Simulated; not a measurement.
One start relaxed at several levels (unnamed code in def2-TZVP; PBE unrestricted, r2SCAN unrestricted, B3LYP (VWN5) unrestricted, PBE0 unrestricted): Ga(Me)2Cl, multiplicity 1.

```xyz
10

Ga     0.4243    -0.2070     0.2889
C     -1.1059    -1.4826     0.1826
H     -0.8194    -2.4287    -0.4177
H     -1.9548    -1.0641    -0.2778
H     -1.3561    -1.8172     1.2042
C      0.6259     1.7015    -0.4859
H      1.4490     1.7638    -1.2295
H      0.8767     2.3542     0.3679
H     -0.3324     2.0524    -0.9170
Cl     2.1928    -0.8722     1.2842
```
Charge 0, spin multiplicity 1.

Bonds are judged by distance (1.2 times the sum of covalent radii, 1.32 for bridging hydrogen, 1.5 where pieces are held stiffly; atoms across a flat four-ring of two O, N, S or halogen bridges, and doubly bridged s-block atoms, are not joined).

| level | first stationary point | lowering from it (kcal/mol) | final structure | point group | Cl–Ga bonds (Å) | C–Ga bonds (Å) | C–H bonds (Å) | lowest mode (cm⁻¹) | rough cost (core-s, shared machine) |
|---|---|---|---|---|---|---|---|---|---|
| PBE | minimum | 0.0 | same bonds, trigonal planar | C2v | 2.193 | 1.970 | 1.097 to 1.099 | 33 | 500 |
| r2SCAN | minimum | 0.0 | same bonds, trigonal planar | C2v | 2.173 | 1.953 | 1.090 to 1.092 | 40 | 800 |
| B3LYP (VWN5) | minimum | 0.0 | same bonds, trigonal planar | C2v | 2.195 | 1.972 | 1.090 to 1.092 | 37 | 900 |
| PBE0 | minimum | 0.0 | same bonds, trigonal planar | C2v | 2.175 | 1.956 | 1.091 to 1.092 | 37 | 700 |

No other multiplicity that converged ends lower. At the end point <S²> = 0.00.
